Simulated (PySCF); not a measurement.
**Computed data sheet: HC(GeH3)3 (CH10Ge3)**

Compound: HC(GeH3)3, CH₁₀Ge₃.
Geometry (PBE0-D3(BJ)/def2-SVP, Å), atoms numbered from 1 in this order:
```
atom  x, y, z in Å
C1     0.3115    0.3619    0.1873
Ge2    0.8785   -1.3380    0.9850
Ge3    0.5165    0.3482   -1.7640
Ge4   -1.5090    0.8556    0.7267
H5     0.9874    1.1428    0.5765
H6     0.7338   -1.2810    2.5188
H7     2.3496   -1.6261    0.6253
H8    -0.0016   -2.4802    0.4430
H9     0.1211    1.7180   -2.3504
H10    1.9794    0.0400   -2.1406
H11   -0.3952   -0.7353   -2.3705
H12   -1.6115    0.9048    2.2641
H13   -1.8751    2.2374    0.1498
H14   -2.5048   -0.1918    0.1922
```

From PBE0-D3(BJ)/def2-SVP geometry optimisation, gas phase (PySCF):

```yaml
Rotational_constants_A_B_C: 1.161, 1.155, 0.600 GHz
```

From wB97X-D/def2-SVPD ground state, ΔSCF and vertical TDDFT (core frozen in the response) (PySCF):

```yaml
Dipole_moment: 0.59 D
HOMO_energy: -10.23 eV
LUMO_energy: 1.52 eV
HOMO–LUMO_gap: 11.75 eV
Lowest_singlet_excitation: 7.64 eV (162 nm, f = 0.029 summed over 2 states within 0.01 eV)
Strongest_line_among_the_15_lowest_singlet_transitions: S4 at 8.19 eV (151 nm, f = 0.317)
Lowest_triplet_excitation_Tamm–Dancoff: 7.30 eV
Static_isotropic_polarisability: 106.7 au
Vertical_ionisation_energy: 10.26 eV
Electronic_spatial_extent_⟨r²⟩_about_the_centre_of_nuclear_charge: 1620 bohr²
```

From B3LYP/pcSseg-1 (pcSseg-2 on Ge) ground state and GIAO shieldings, non-relativistic (PySCF):

```yaml
13C_chemical_shifts_computed_TMS_as_zero_by_class: -16.1 (C1) ppm
1H_chemical_shifts_computed_TMS_as_zero_by_class: 4.12 (H6/H7/H8/H9/H10/H11/H12/H13/H14), -0.32 (H5) ppm
Isotropic_shieldings_of_nuclei_other_than_C_and_H_by_class: 1486 (Ge2/Ge3/Ge4) ppm
```

PBE/pcJ-1 Ge:pcSseg-1 indirect spin-spin coupling, non-relativistic, gas phase; spin–dipole term left out (PySCF):

```yaml
Largest_of_the_computed_one-bond_spin–spin_couplings_means_over_like_bonds: 13C–1H +124.9 (C1–H5) Hz
```

delta-SCF UKS SCAN, pcX-2 on the ionised atom, pcseg-1 elsewhere, spin-free X2C (PySCF):

```yaml
Core_binding_energies: C1s 289.8 (C1) eV
```

Monoisotopic mass from the formula: 243.8418 u.

The principal polarisabilities are 91.1, 114.4 and 114.5 au; their mean is the isotropic value. With B = h/(8π²I), that is 505.379 GHz u Å² over I, the principal moments of inertia are 435.4, 437.6 and 842.1 u Å² (most abundant isotopes). The polarisability is 15.81 Å³ as a volume (1 au = 0.148185 Å³), or 0.95 au for each of the 112 electrons. The ΔSCF ionisation energy exceeds −ε(HOMO) by 0.03 eV with wB97X-D. The dipole equals about 2.0 × 10⁻³⁰ C·m (1 D = 3.33564 × 10⁻³⁰ C·m).

Geometry: PBE0-D3(BJ)/def2-SVP; no solvent or vibrations. The calculation (core ionisation apart) is non-relativistic and has no spin–orbit coupling, an omission that weighs most on germanium. Atoms bound to Ge lack the heavy atom's spin–orbit term in their shielding, so their NMR values are less reliable. NMR classes are plain means over equivalent atoms (diastereotopic ones count apart unless rotation or inversion swaps them), as if these changed places fast; in this geometry the members of some classes differ.

Run times: 5 timed runs behind this (inputs of 14 atoms) needed 12 s to 3.5 min of wall time each (median 55 s), on one thread of Arm Neoverse V2. Of these: PBE/pcJ-1 Ge:pcSseg-1 indirect spin-spin coupling, 47 s; B3LYP/pcSseg-1 Ge:pcSseg-2 NMR shielding, 55 s; PBE0-D3(BJ)/def2-SVP geometry optimisation, 1.7 min; TDDFT wB97X-D/def2-SVPD, 3.5 min. The times give a sense of scale, and aren't a controlled comparison. The hosts were shared with other jobs, which can slow a run.
